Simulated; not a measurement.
The numbers below are computed, except where a source is named.
All-electron atom: Ac61+ in [Ar] 3d10 (the NIST ground configuration).

Code: a radial shooting solver on a logarithmic mesh with Libxc functionals. Model: scalar-relativistic Kohn-Sham, SCAN, spin-polarised, spherical densities, finite nucleus; meta-GGA in the generalised Kohn-Sham scheme; Fermi nuclear charge, rms radius 5.6697 fm.

Energy parts (hartree):
| part | energy |
|---|---|
| total | -22494.7737 |
| kinetic | 26512.5937 |
| electron-nucleus | -52175.6773 |
| Hartree | 3471.0747 |
| exchange-correlation | -302.7648 |

Orbitals (lengths in bohr, moments of r in powers of bohr; r(90%) holds 90 % of the orbital's charge):
| orbital | occ. | eigenvalue (hartree) | <1/r> | r(90%) | <r> |
|---|---|---|---|---|---|
| 1s | 2 | -4075.602 | 115.7 | 0.0264 | 0.01433 |
| 2s | 2 | -864.2252 | 27.34 | 0.0936 | 0.06003 |
| 2p | 6 | -747.9804 | 23.22 | 0.0906 | 0.05543 |
| 3s | 2 | -310.7437 | 10.32 | 0.222 | 0.1520 |
| 3p | 6 | -277.5845 | 9.166 | 0.230 | 0.1544 |
| 3d | 10 | -248.7336 | 8.531 | 0.214 | 0.1394 |

The highest occupied level is 3d at -6768.4 eV. For comparison, the ionisation energy in NIST's Atomic Spectra Database is 6767 eV (theoretical). In exact Kohn-Sham theory the highest level is minus the ionisation energy, but local and semilocal functionals leave it too shallow, through self-interaction and a potential that decays too fast; potentials with the right tail come closer. Summed over all electrons, <r^2> = 0.4754 bohr^2, which gives a Langevin (diamagnetic) susceptibility term of -0.376 x 10^-6 cm^3/mol. The density falls to 0.001 e/bohr^3 at r = 0.53 bohr.

Beside tabulated values, note that scalar-relativistic runs lack spin-orbit coupling.

Timing: the run behind this took 0.12 s on one thread (processor not recorded).
